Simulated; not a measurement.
Reactions of FH2MoNOS (`[NH2][Mo](=[O])([F])=[S]`).

Gas-phase electronic energies from the program, PBE0-D4/def2-TZVP geometries. CCSD(T)/CBS is the MP2 limit (def2-TZVPP, def2-QZVPP) plus CCSD(T) − MP2 in def2-TZVPP, frozen cores. This one scheme is used for every species. Elements past krypton have def2 core potentials. For Mo, Nb, Zr outer-core shells are correlated without core-valence functions, which leaves a few kJ/mol of doubt a bond. One conformer a species, not always the lowest.

Question: Order these by ΔE at CCSD(T)/CBS, lowest first. (An estimate is asked.)
A. `[NH2][Mo](=[O])([F])=[S]` + `[O]=[Nb]([OH])([F])[F]` → `[O]=[Mo]([F])([F])=[S]` + `[NH2][Nb](=[O])([OH])[F]`
B. `[NH2][Mo](=[O])([F])=[S]` + `OB(S)[SiH2][SiH3]` → `[O]=[Mo]([OH])([F])=[S]` + `NB(S)[SiH2][SiH3]`
C. `[NH2][Mo](=[O])([F])=[S]` + `CC1C=CCC1` → `[CH3][Mo]([NH2])(=[O])=[S]` + `FC1C=CCC1`
D. `[NH2][Mo](=[O])([F])=[S]` + `N#COCO` → `[NH2][Mo](=[O])([OH])=[S]` + `N#COCF`
E. `[NH2][Mo](=[O])([F])=[S]` + `[OH][Zr]([OH])([SH])[Cl]` → `[NH2][Mo](=[O])(=[S])[Cl]` + `[OH][Zr]([OH])([F])[SH]`
F. `[NH2][Mo](=[O])([F])=[S]` + `CC(C)N` → `[CH3][Mo](=[O])([F])=[S]` + `CC(N)N`

Answer: E (-6.8 kcal/mol), B (-1.3 kcal/mol), D (+8.6 kcal/mol), A (+10.8 kcal/mol), F (+22.6 kcal/mol), C (+33.8 kcal/mol).

Largest T1 diagnostic: 0.025, for `[CH3][Mo](=[O])([F])=[S]`, so its coupled-cluster energy is less sure.

Wall times of runs on species here: CCSD(T)/def2-TZVPP single point (19 runs), 3.5 s to 11 min each. They ran on 2 to 4 threads of various AMD EPYC, Arm Neoverse and Intel Xeon processors (where recorded), plus one NVIDIA H100 GPU for 5 of the runs. Some shared hosts and GPUs; development build.
